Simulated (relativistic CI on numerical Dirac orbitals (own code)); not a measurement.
# Cubic crystal-field splitting of Th3+ by operator equivalents

Problem. Th3+ (5f) sits in a cubic field with the Wybourne parameters B⁴₀ = -5310 and B⁶₀ = 1830 cm⁻¹. Find the levels of its ground J multiplet, neglecting the mixing with the other J.

Working.
1. One f electron has the ground level ²F5/2 with g_J = 6/7 and the Stevens factor β = 2/315. Rank 6 cannot act within J = 5/2.
2. Stevens form: B₄ = β B⁴₀/8 = -4.2143 cm⁻¹, in H = B₄(O₄⁰ + 5O₄⁴).
3. The eigenvalues of O₄⁰ + 5O₄⁴ for J = 5/2 are −240 (Γ7 doublet) and +120 (Γ8 quartet): E(Γ7) = 1011.4, E(Γ8) = -505.7 cm⁻¹.
4. Order and energies above the lowest: Γ8 0.0, Γ7 1517.1 cm⁻¹. The Γ8 quartet has no single g value.

Check. Diagonalising spin-orbit coupling (free-ion gap 3835 cm⁻¹, from a Dirac-Coulomb-Breit calculation) and field together in all 14 states gives Γ8 0.0, Γ7 939.6 cm⁻¹. The other multiplet starts at 3803 cm⁻¹; the differences from the hand values come from J mixing and grow with the ratio of the field to that gap. Here they are large, so operator equivalents within one J are not enough.
